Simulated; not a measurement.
Results of a calculation; reference values are marked as such.
Np LXIX, 25 electrons, occupied as [Ar] 3d7. Code: a radial shooting solver on a logarithmic mesh with Libxc functionals. Model: non-relativistic Kohn-Sham, PBE, spin-polarised, spherical densities, point nucleus; open shells are filled with parallel spins first (spin-orbit coupling, left out, can overturn this in heavy ions); relativity is left out, which matters for an element this heavy.

Radial electron density D(r) = 4 pi r^2 rho(r):

r (bohr)   D(r) (e/bohr)  spin D(r)
0.0008358          4.344  -0.000105
0.0009274          5.258  -0.000127
0.001037           6.445  -0.000156
0.001151           7.770  -0.000188
0.001287           9.477  -0.000229
0.00144            11.52  -0.000278
0.001598           13.78  -0.000332
0.001787           16.64  -0.000401
0.001999           20.02  -0.000482
0.002218           23.66  -0.000570
0.002481           28.19  -0.000678
0.002775           33.40  -0.000802
0.003079           38.87  -0.000931
0.003444           45.45   -0.00108
0.003821           52.18   -0.00124
0.004274           60.05   -0.00141
0.004781           68.43   -0.00158
0.005305           76.51   -0.00172
0.005934           85.31   -0.00184
0.006637           93.88   -0.00186
0.007364           101.3   -0.00173
0.008237           108.4   -0.00130
0.009213           114.0  -0.000339
0.01022            117.7    0.00140
0.01143            119.7    0.00486
0.01269            119.9     0.0106
0.01419            118.3     0.0214
0.01587            115.6     0.0405
0.01761            112.7     0.0705
0.0197             110.5      0.125
0.02204            110.1      0.216
0.02445            112.5      0.353
0.02735            118.4      0.588
0.03035            126.8      0.926
0.03394            137.9       1.48
0.03796            149.2       2.30
0.04212            157.6       3.38
0.04712            161.9       4.99
0.0527             159.8       7.12
0.05848            152.2       9.59
0.06541            139.7       12.7
0.07316            126.4       16.2
0.08118            116.9       19.4
0.0908             112.3       22.4
0.1007             113.6       24.3
0.1127             118.3       25.0
0.126              121.4       23.9
0.1399             118.3       21.4
0.1564             106.1       17.4
0.175              85.67       12.9
0.1942             63.11       8.85
0.2172             39.94       5.25
0.2429             21.84       2.73
0.2695             10.80       1.30
0.3015             4.270      0.501
0.3345             1.515      0.175
0.3741            0.4029     0.0463
0.4185           0.08438    0.00975
0.4643           0.01558    0.00183
0.5194          0.001904   0.000228

D(r) has 3 maxima, at r = 0.0121, 0.0483, 0.127 bohr, and minima at 0.0212, 0.0930 bohr, inside which lie 1.94, 11.66 electrons.

Time and hardware: the calculation behind this needed 0.11 s of wall time on one thread (processor not recorded).
